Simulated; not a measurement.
Reactions of CHBClN, SMILES `N#CBCl`.

Calculated with an electronic-structure code (gas phase, PBE0-D4/def2-TZVP geometries, no zero-point term in ΔE). CCSD(T)/CBS adds triple-zeta CCSD(T) − MP2 to the extrapolated MP2 energy (def2 sets, frozen cores). This one scheme is used for every species, atoms too. DFT in def2-TZVPP. Open shells (•) are unrestricted, without spin–orbit coupling. Spin–orbit coupling would lower the free atoms: a little for B, C, Cl. For Ge outer-core shells are correlated without core-valence functions, so the limit isn't a true one: a few kJ/mol of doubt a bond, and 10 to 20 or more in all where bonds break to atoms. Scalar relativity is left out up to krypton. One conformer a species, not always the lowest. Close contacts that the SMILES don't draw, and that count in the energies: O···B 1.68 Å in `BCO`; O···B 1.66 Å in `BC(O)O`; O···B 1.70 Å in `BC(O)OBCl`.

| reaction | PBE0-D4 (kJ/mol) | CCSD/CBS(def2) (kJ/mol) | CCSD(T)/CBS(def2) (kJ/mol) |
| --- | --- | --- | --- |
| `N#CBCl` + `BCO` → `BCOC#N` + `BCl` | 105 | 109 | 114 |
| `N#CBCl` + H₂ → `BC#N` + HCl | 72 | 63 | 69 |
| `N#CBCl` + `C=C=C(C)C` → `C=C=C(C)BCl` + acetonitrile | -35 | -27 | -27 |
| `N#CBCl` + `F[C]1=[CH][GeH2]1` → `BC#N` + `F[C]1=[C](Cl)[GeH2]1` | 146 | 152 | 151 |
| `N#CBCl` + `BC(O)O` → `BC(O)OBCl` + `C#N` | -81 | -90 | -89 |
| `N#CBCl` → B• + C• + Cl• + H• + N• | 2149 | 2058 | 2112 |
| `N#CBCl` + `CCCC` → `CCC(C)C#N` + `BCl` | 41 | 40 | 40 |
| `N#CBCl` + `C[O][Ge]([F])([SH])[Cl]` → `N#CB(Cl)Cl` + `C[O][GeH]([F])[SH]` | -7 | -1 | -3 |

Largest T1 diagnostic: 0.014, for `N#CBCl`.

Wall-clock times of runs on species here (2 to 15 atoms): PBE0-D4/def2-TZVPP single point (20 runs), 0.05 to 16 s each on 2 to 4 threads, plus one NVIDIA H100 GPU for 2 of the runs; PBE0-D4/def2-TZVP vibrational analysis (18 runs), 0.15 s to 4.7 min each on 2 to 4 threads, plus one NVIDIA H100 GPU for one of the runs. They ran on various AMD EPYC, Arm Neoverse and Intel Xeon processors (where recorded). Some hosts and some GPUs were shared, and the program was a development build.
